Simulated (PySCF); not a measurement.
## Computed properties of Te(I)(iPr) (C3H7ITe), SMILES CC(C)[Te]I

Te(I)(iPr) (C3H7ITe), SMILES CC(C)[Te]I. Coordinates come from a B3LYP-D3(BJ)/def2-SVP optimisation. The def2 effective core potentials stand for the cores of I, Te; spin–orbit coupling is left out. One conformer was computed; it need not be the lowest. All values are computed for the isolated molecule unless a solvent is named; none is compared with measurement here.

**Structure.** All 30 harmonic modes at B3LYP-D3(BJ)/def2-SVP (PySCF) are real, so it is a minimum. With heavy atoms numbered as in [Te:1]([I:2])[CH:3]([CH3:4])[CH3:5], the shortest bond between them is C3–C5 at 1.519 Å and the longest Te1–I2 at 2.749 Å.

**Vibrations.** The strongest infrared lines (harmonic, unscaled, degenerate partners summed) lie at 1164 cm⁻¹ (55 km/mol, H 51 %, C 49 %), 1210 cm⁻¹ (44 km/mol, H 69 %, C 31 %), 3018 cm⁻¹ (34 km/mol, H 97 %). The softest mode is at 43 cm⁻¹ and the zero-point energy is 58.7 kcal/mol.

**Electronic structure.** HF/def2-TZVP (PySCF) places the frontier levels at -8.29 and 0.49 eV, a gap of 8.78 eV, and gives a dipole moment of 2.96 D and a mean polarisability of 108.3 bohr³. PBE/def2-TZVP (PySCF) at the same geometry gives -5.01 and -3.38 eV, so its gap is 7.15 eV narrower. An orbital gap is neither the optical nor the fundamental gap.

**Excitations.** TDDFT-PBE0/def2-SVPD (PySCF) has S1 at 1.95 eV (637 nm, f = 0.001, dark); the most intense of the 10 singlets computed lies at 6.03 eV (f = 0.03). T1 (TDA) is at 1.35 eV. TDDFT-PBE/def2-SVPD (PySCF) puts S1 at 1.80 eV.
